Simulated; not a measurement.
Species: CH$_{2}$S, SMILES `C=S` (charge 0, multiplicity 1).

Give a relaxed geometry from B3LYP-D3(BJ)/def2-TZVP.

The molecule is rigid and planar, with a single conformer; this is the end point of the relaxation (the atoms follow the SMILES, hydrogens last).
Cartesian coordinates (Å) in one orientation:
```xyz
4

C     -0.110     0.010     0.224
S      1.479    -0.132     0.403
H     -0.596     0.975     0.091
H     -0.774    -0.853     0.228
```
